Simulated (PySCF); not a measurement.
Electron correlation in Po- (polonium, charge -1)

[Xe] 4f14 5d10 6s2 6p5, 2P determinant. Calculation: PySCF 2.14, in def2-QZVPPD with the def2 core potential (60 electrons); a scalar-relativistic core potential. Frozen: nothing; 25 electrons correlated.

MP2 pair energies summed by pair of shells (mhartree):

```csv
pair,energy,share (%)
5d-5d,-283.30,40.2
5d-6p,-94.40,13.4
5p-5d,-72.80,10.3
6p-6p,-68.28,9.7
5d-6s,-63.72,9.0
6s-6p,-38.80,5.5
5p-5p,-29.63,4.2
5s-5d,-15.62,2.2
5s-5p,-9.76,1.4
5p-6p,-8.86,1.3
5p-6s,-8.04,1.1
6s-6s,-7.33,1.0
5s-5s,-2.69,0.4
5s-6s,-0.89,0.1
5s-6p,-0.77,0.1
```

Total MP2 correlation energy: -704.89 mhartree.

Same-spin part -247.83 and opposite-spin part -457.07 mhartree; SCS-MP2 scales them by 1/3 and 6/5 to -631.09 mhartree.

The basis has no tight functions for the innermost shells, so their pair energies are far from complete.

This basis was not built for core-valence correlation, so the inner-shell part is incomplete.
